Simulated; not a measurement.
**Nudged elastic band run: H8SeSiSn**

Input:

```yaml
crystal:
  periodic: [false, false, false]
  atoms:
    - { symbol: Sn, position_ang: [-1.572694, -0.522117, -0.598959] }
    - { symbol: Si, position_ang: [0.415858, 1.108356, -0.870161] }
    - { symbol: H, position_ang: [-1.071287, -2.16206, -0.810269] }
    - { symbol: H, position_ang: [-2.304374, -0.358421, 0.958268] }
    - { symbol: H, position_ang: [-2.789403, -0.184439, -1.790575] }
    - { symbol: H, position_ang: [2.376579, -1.09174, 1.24043] }
    - { symbol: Se, position_ang: [1.158539, -1.260052, 2.07128] }
    - { symbol: H, position_ang: [0.627939, 1.912654, 0.385233] }
    - { symbol: H, position_ang: [0.16363, 2.074217, -2.000391] }
    - { symbol: H, position_ang: [1.686847, 0.360819, -1.17623] }
    - { symbol: H, position_ang: [1.308368, 0.122785, 2.591373] }
basis:
  gaussian: { orbitals: def2-SVP }
hamiltonian:
  xc: pbe
  dispersion: d4
neb:
  order_check: false
  images: 5
  f_tol: 0.03
  max_iterations: 60
  spring: 20.0
  final_atoms:
    - { symbol: Sn, position_ang: [-1.72021564, -1.26059678, 0.40850174] }
    - { symbol: Si, position_ang: [1.50051004, 1.32066215, -0.97380553] }
    - { symbol: H, position_ang: [-2.10639859, -2.84545731, -0.15013598] }
    - { symbol: H, position_ang: [-3.06507132, -0.54528191, 1.22537469] }
    - { symbol: H, position_ang: [-1.21971653, -0.24952165, -0.90258529] }
    - { symbol: H, position_ang: [1.79454359, -0.14837342, -0.88918906] }
    - { symbol: Se, position_ang: [0.23833529, -1.59869986, 2.0363691] }
    - { symbol: H, position_ang: [0.73982789, 1.75260964, 0.24995974] }
    - { symbol: H, position_ang: [0.67744153, 1.61307972, -2.19719739] }
    - { symbol: H, position_ang: [2.78794613, 2.0942266, -1.04824299] }
    - { symbol: H, position_ang: [0.37279961, -0.13264519, 2.24094995] }
  initial_path:
    images:
      - { positions_ang: [[-1.572694, -0.522117, -0.598959], [0.415858, 1.108356, -0.870161], [-1.071287, -2.16206, -0.810269], [-2.304374, -0.358421, 0.958268], [-2.789403, -0.184439, -1.790575], [2.376579, -1.09174, 1.24043], [1.158539, -1.260052, 2.07128], [0.627939, 1.912654, 0.385233], [0.16363, 2.074217, -2.000391], [1.686847, 0.360819, -1.17623], [1.308368, 0.122785, 2.591373]] }
      - { positions_ang: [[-1.50150206, -0.5412284, -0.51290513], [0.56342824, 1.15599203, -0.86410384], [-1.00797332, -2.18733983, -0.65288648], [-2.30955885, -0.34620837, 0.99095411], [-2.73824513, -0.34255395, -1.71164893], [1.91842464, -0.74149047, 0.99371545], [0.96119013, -1.31867368, 1.9963074], [0.76440772, 2.01654307, 0.3305471], [0.17975242, 2.02621138, -1.990426], [1.81847378, 0.45158274, -1.23592288], [1.35160444, -0.17283251, 2.65636821]] }
      - { positions_ang: [[-1.43031013, -0.5603398, -0.42685126], [0.71099848, 1.20362806, -0.85804667], [-0.94465965, -2.21261967, -0.49550396], [-2.3147437, -0.33399574, 1.02364022], [-2.68708725, -0.50066891, -1.63272286], [1.46027027, -0.39124094, 0.7470009], [0.76384125, -1.37729535, 1.9213348], [0.90087643, 2.12043214, 0.2758612], [0.19587484, 1.97820577, -1.98046101], [1.95010056, 0.54234647, -1.29561576], [1.39484088, -0.46845003, 2.72136341]] }
      - { positions_ang: [[-1.35911819, -0.5794512, -0.34079739], [0.85856872, 1.25126409, -0.85198951], [-0.88134597, -2.2378995, -0.33812144], [-2.31992856, -0.3217831, 1.05632633], [-2.63592938, -0.65878386, -1.55379679], [1.00211591, -0.04099141, 0.50028635], [0.56649238, -1.43591703, 1.8463622], [1.03734515, 2.22432121, 0.2211753], [0.21199726, 1.93020015, -1.97049601], [2.08172734, 0.63311021, -1.35530864], [1.43807733, -0.76406754, 2.78635862]] }
      - { positions_ang: [[-1.479484, -0.80649973, -0.09103101], [1.07254916, 1.27439677, -0.89259485], [-1.28969684, -2.44041877, -0.27545962], [-2.56830948, -0.3962827, 1.11267578], [-2.16385843, -0.52236312, -1.33672629], [1.26625847, -0.07678541, 0.03712788], [0.45710668, -1.49017797, 1.90969783], [0.93817273, 2.06708402, 0.23077011], [0.36714535, 1.82449334, -2.04606314], [2.3171336, 1.120149, -1.25295342], [1.08298475, -0.55359342, 2.60455573]] }
      - { positions_ang: [[-1.59984982, -1.03354825, 0.15873536], [1.2865296, 1.29752946, -0.93320019], [-1.69804772, -2.64293804, -0.2127978], [-2.8166904, -0.47078231, 1.16902524], [-1.69178748, -0.38594239, -1.11965579], [1.53040103, -0.11257942, -0.42603059], [0.34772099, -1.54443891, 1.97303347], [0.83900031, 1.90984683, 0.24036493], [0.52229344, 1.71878653, -2.12163026], [2.55253986, 1.6071878, -1.15059821], [0.72789218, -0.3431193, 2.42275284]] }
      - { positions_ang: [[-1.72021564, -1.26059678, 0.40850174], [1.50051004, 1.32066215, -0.97380553], [-2.10639859, -2.84545731, -0.15013598], [-3.06507132, -0.54528191, 1.22537469], [-1.21971653, -0.24952165, -0.90258529], [1.79454359, -0.14837342, -0.88918906], [0.23833529, -1.59869986, 2.0363691], [0.73982789, 1.75260964, 0.24995974], [0.67744153, 1.61307972, -2.19719739], [2.78794613, 2.0942266, -1.04824299], [0.37279961, -0.13264519, 2.24094995]] }
```

Launched with:

```bash
$ dft run input.yaml --threads 2 --pin off --max-ram 3072MiB --backend cpu --events-out ev --progress --plain --runs-dir out
```

Output, in part (warnings, iteration lines, the closing report on the highest movable image, with atoms numbered from 0):

```
NEB end point (image 0): max|allowed force component| = 2.745e-2 eV/Å (the criterion of neb.relax_end_points is 1.000e-2)
NEB end point (image 6): max|allowed force component| = 4.566e-3 eV/Å (the criterion of neb.relax_end_points is 1.000e-2)
NEB iter   1: max|band force component| = 6.575e0 eV/Å  barrier→ = 4.3097 eV  barrier← = 4.6475 eV  Δτ_max = 0.2000 Å  (200 SCF iters)
NEB iter   2: max|band force component| = 2.197e0 eV/Å  barrier→ = 2.4271 eV  barrier← = 2.7649 eV  Δτ_max = 0.2000 Å  (158 SCF iters)
NEB iter   3: max|band force component| = 1.747e0 eV/Å  barrier→ = 2.3955 eV  barrier← = 2.7333 eV  Δτ_max = 0.2000 Å  (143 SCF iters)
NEB iter   4: max|band force component| = 1.222e0 eV/Å  barrier→ = 2.2381 eV  barrier← = 2.5759 eV  Δτ_max = 0.2000 Å  (147 SCF iters)
NEB iter   5: max|band force component| = 7.740e-1 eV/Å  barrier→ = 1.9804 eV  barrier← = 2.3181 eV  Δτ_max = 0.2000 Å  (142 SCF iters)
NEB iter   6: max|band force component| = 8.681e-1 eV/Å  barrier→ = 1.5134 eV  barrier← = 1.8511 eV  Δτ_max = 0.1022 Å  (137 SCF iters)
NEB iter   7: max|band force component| = 1.009e0 eV/Å  barrier→ = 1.2406 eV  barrier← = 1.5784 eV  Δτ_max = 0.0501 Å  (132 SCF iters)
NEB iter   8: max|band force component| = 8.128e-1 eV/Å  barrier→ = 1.0654 eV  barrier← = 1.4032 eV  CI = image 3  Δτ_max = 0.0998 Å  (135 SCF iters)
NEB iter   9: max|band force component| = 6.274e-1 eV/Å  barrier→ = 1.2621 eV  barrier← = 1.5998 eV  CI = image 3  Δτ_max = 0.0994 Å  (134 SCF iters)
NEB iter  10: max|band force component| = 7.809e-1 eV/Å  barrier→ = 1.2153 eV  barrier← = 1.5531 eV  CI = image 3  Δτ_max = 0.1979 Å  (134 SCF iters)
NEB iter  11: max|band force component| = 1.264e0 eV/Å  barrier→ = 1.1030 eV  barrier← = 1.4407 eV  CI = image 3  Δτ_max = 0.2000 Å  (133 SCF iters)
NEB iter  12: max|band force component| = 1.472e0 eV/Å  barrier→ = 1.1965 eV  barrier← = 1.5342 eV  CI = image 2  Δτ_max = 0.2000 Å  (133 SCF iters)
NEB iter  13: max|band force component| = 5.903e-1 eV/Å  barrier→ = 1.0149 eV  barrier← = 1.3526 eV  CI = image 2  Δτ_max = 0.2000 Å  (140 SCF iters)
NEB iter  14: max|band force component| = 9.386e-1 eV/Å  barrier→ = 1.1225 eV  barrier← = 1.4603 eV  CI = image 3  Δτ_max = 0.0998 Å  (134 SCF iters)
NEB iter  15: max|band force component| = 5.719e-1 eV/Å  barrier→ = 0.9871 eV  barrier← = 1.3249 eV  CI = image 2  Δτ_max = 0.2000 Å  (134 SCF iters)
NEB iter  16: max|band force component| = 9.350e-1 eV/Å  barrier→ = 1.3470 eV  barrier← = 1.6847 eV  CI = image 2  Δτ_max = 0.2000 Å  (138 SCF iters)
NEB iter  17: max|band force component| = 8.055e-1 eV/Å  barrier→ = 1.6648 eV  barrier← = 2.0026 eV  CI = image 2  Δτ_max = 0.2000 Å  (136 SCF iters)
NEB iter  18: max|band force component| = 4.278e-1 eV/Å  barrier→ = 1.7575 eV  barrier← = 2.0952 eV  CI = image 2  Δτ_max = 0.1173 Å  (140 SCF iters)
NEB iter  19: max|band force component| = 1.656e-1 eV/Å  barrier→ = 1.7138 eV  barrier← = 2.0516 eV  CI = image 2  Δτ_max = 0.0726 Å  (137 SCF iters)
NEB iter  20: max|band force component| = 1.346e-1 eV/Å  barrier→ = 1.7071 eV  barrier← = 2.0449 eV  CI = image 2  Δτ_max = 0.0612 Å  (137 SCF iters)
NEB iter  21: max|band force component| = 6.518e-2 eV/Å  barrier→ = 1.7048 eV  barrier← = 2.0426 eV  CI = image 2  Δτ_max = 0.0495 Å  (139 SCF iters)
NEB iter  22: max|band force component| = 6.054e-2 eV/Å  barrier→ = 1.7033 eV  barrier← = 2.0411 eV  CI = image 2  Δτ_max = 0.0617 Å  (137 SCF iters)
NEB iter  23: max|band force component| = 1.016e-1 eV/Å  barrier→ = 1.7011 eV  barrier← = 2.0389 eV  CI = image 2  Δτ_max = 0.0309 Å  (135 SCF iters)
NEB iter  24: max|band force component| = 1.108e-1 eV/Å  barrier→ = 1.6993 eV  barrier← = 2.0371 eV  CI = image 2  Δτ_max = 0.0154 Å  (136 SCF iters)
NEB iter  25: max|band force component| = 9.524e-2 eV/Å  barrier→ = 1.6983 eV  barrier← = 2.0360 eV  CI = image 2  Δτ_max = 0.0155 Å  (120 SCF iters)
NEB iter  26: max|band force component| = 4.897e-2 eV/Å  barrier→ = 1.6972 eV  barrier← = 2.0350 eV  CI = image 2  Δτ_max = 0.0155 Å  (134 SCF iters)
NEB iter  27: max|band force component| = 3.641e-2 eV/Å  barrier→ = 1.6961 eV  barrier← = 2.0339 eV  CI = image 2  Δτ_max = 0.0310 Å  (134 SCF iters)
NEB iter  28: max|band force component| = 3.506e-2 eV/Å  barrier→ = 1.6938 eV  barrier← = 2.0316 eV  CI = image 2  Δτ_max = 0.0310 Å  (139 SCF iters)
NEB iter  29: max|band force component| = 4.409e-2 eV/Å  barrier→ = 1.6914 eV  barrier← = 2.0292 eV  CI = image 2  Δτ_max = 0.0155 Å  (139 SCF iters)
NEB iter  30: max|band force component| = 4.022e-2 eV/Å  barrier→ = 1.6902 eV  barrier← = 2.0280 eV  CI = image 2  Δτ_max = 0.0155 Å  (129 SCF iters)
NEB iter  31: max|band force component| = 4.640e-2 eV/Å  barrier→ = 1.6890 eV  barrier← = 2.0268 eV  CI = image 2  Δτ_max = 0.0309 Å  (120 SCF iters)
NEB iter  32: max|band force component| = 5.358e-2 eV/Å  barrier→ = 1.6864 eV  barrier← = 2.0241 eV  CI = image 2  Δτ_max = 0.0620 Å  (137 SCF iters)
NEB iter  33: max|band force component| = 6.693e-2 eV/Å  barrier→ = 1.6808 eV  barrier← = 2.0186 eV  CI = image 2  Δτ_max = 0.0618 Å  (134 SCF iters)
NEB iter  34: max|band force component| = 7.517e-2 eV/Å  barrier→ = 1.6749 eV  barrier← = 2.0127 eV  CI = image 2  Δτ_max = 0.0618 Å  (134 SCF iters)
NEB iter  35: max|band force component| = 8.210e-2 eV/Å  barrier→ = 1.6687 eV  barrier← = 2.0065 eV  CI = image 2  Δτ_max = 0.0618 Å  (134 SCF iters)
NEB iter  36: max|band force component| = 7.998e-2 eV/Å  barrier→ = 1.6624 eV  barrier← = 2.0002 eV  CI = image 2  Δτ_max = 0.1242 Å  (135 SCF iters)
NEB iter  37: max|band force component| = 9.734e-2 eV/Å  barrier→ = 1.6503 eV  barrier← = 1.9880 eV  CI = image 2  Δτ_max = 0.1231 Å  (132 SCF iters)
NEB iter  38: max|band force component| = 7.041e-2 eV/Å  barrier→ = 1.6415 eV  barrier← = 1.9793 eV  CI = image 2  Δτ_max = 0.1229 Å  (133 SCF iters)
NEB iter  39: max|band force component| = 9.578e-2 eV/Å  barrier→ = 1.6366 eV  barrier← = 1.9744 eV  CI = image 2  Δτ_max = 0.0617 Å  (134 SCF iters)
NEB iter  40: max|band force component| = 8.861e-2 eV/Å  barrier→ = 1.6325 eV  barrier← = 1.9703 eV  CI = image 2  Δτ_max = 0.0619 Å  (136 SCF iters)
NEB iter  41: max|band force component| = 6.254e-2 eV/Å  barrier→ = 1.6315 eV  barrier← = 1.9693 eV  CI = image 2  Δτ_max = 0.0618 Å  (137 SCF iters)
NEB iter  42: max|band force component| = 4.070e-2 eV/Å  barrier→ = 1.6310 eV  barrier← = 1.9687 eV  CI = image 2  Δτ_max = 0.0532 Å  (137 SCF iters)
NEB iter  43: max|band force component| = 1.950e-2 eV/Å  barrier→ = 1.6305 eV  barrier← = 1.9682 eV  CI = image 2  Δτ_max = 0.0000 Å  (262 SCF iters)
Total energy: -79161.53587179 eV, -2909.1327856719 hartree
Atom 0 at    -1.301593    -0.712532     0.069951 Å, force    -0.002586     0.003880     0.004296 eV/Å
Atom 1 at     0.901084     0.977256    -0.920628 Å, force    -0.005189     0.003744     0.000429 eV/Å
Atom 2 at    -1.113102    -2.018092    -1.037411 Å, force     0.000450    -0.000485     0.004523 eV/Å
Atom 3 at    -2.320431    -1.104157     1.421078 Å, force     0.005350     0.000650     0.003597 eV/Å
Atom 4 at    -2.072354     0.691876    -0.642119 Å, force     0.003818     0.001094    -0.010342 eV/Å
Atom 5 at     0.944052    -0.341007     0.383334 Å, force    -0.001075     0.002465    -0.006211 eV/Å
Atom 6 at     1.000358    -1.436524     1.813005 Å, force     0.000619    -0.000192    -0.006108 eV/Å
Atom 7 at     0.567273     2.304566    -0.286946 Å, force    -0.002017    -0.000501    -0.002369 eV/Å
Atom 8 at     0.292800     0.942140    -2.302757 Å, force     0.001916    -0.002028    -0.000545 eV/Å
Atom 9 at     2.401651     0.903359    -1.089022 Å, force    -0.000340    -0.000697     0.003403 eV/Å
Atom 10 at     0.700266    -0.206883     2.591513 Å, force    -0.000946    -0.007931     0.009328 eV/Å
Dipole moment:    -0.213947     0.008222     0.006528 e Å
```

It converged. Neighbouring images differ by up to 1.6 eV, so the band resolves the path poorly. Another band between the same ends (5 images) ends at a top of the same energy, where a vibrational analysis finds 1 clearly imaginary mode. The orbitals stay closed-shell, which can raise the energy where a bond breaks towards radicals; this wasn't checked here.

Final band (atoms are numbered from 1 in the order of the input):

```tsv
image	path coordinate (Å)	energy (kJ/mol)	Sn1–Si2 (Å)	H6–Se7 (Å)	Sn1–Se7 (Å)
0	0.00	0.0	2.59	1.48	3.89
1	2.00	9.2	2.59	1.49	3.97
2	4.00	157.3	2.95	1.80	2.98
3	5.22	1.5	3.58	2.54	2.62
4	6.44	-30.2	4.19	3.24	2.57
5	7.66	-31.6	4.33	3.54	2.57
6	8.89	-32.6	4.35	3.62	2.57
```

Time of the run: 8.3 min on 2 threads of Arm Neoverse V1, with other jobs on the host, peak memory 0.17 GiB.
